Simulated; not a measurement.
All-electron atom: neutral zinc in [Ar] 3d10 4s2. Calculated with a radial shooting solver on a logarithmic mesh with Libxc functionals: scalar-relativistic Kohn-Sham, exchange-only PBE, spin-unpolarised, spherical densities, point nucleus.

Unscreened Slater integrals over Kohn-Sham orbitals (hartree).

F0(4s,4s): 0.33513
F0(4s,3d): 0.43542
G2(4s,3d): 0.046961
F0(4s,3p): 0.44448
G1(4s,3p): 0.020427
F0(4s,3s): 0.44568
G0(4s,3s): 0.014651
F0(3d,3d): 1.0359
F2(3d,3d): 0.46569
F4(3d,3d): 0.28733
F0(3d,3p): 1.1378
F2(3d,3p): 0.52706
G1(3d,3p): 0.65034
G3(3d,3p): 0.39258
F0(3d,3s): 1.1598
G2(3d,3s): 0.49085
F0(3p,3p): 1.2686
F2(3p,3p): 0.63186
F0(3p,3s): 1.2948
G1(3p,3s): 0.85536
F0(3s,3s): 1.3234

Time and hardware: the calculation behind this took 0.13 s (wall time) on one thread (processor not recorded).
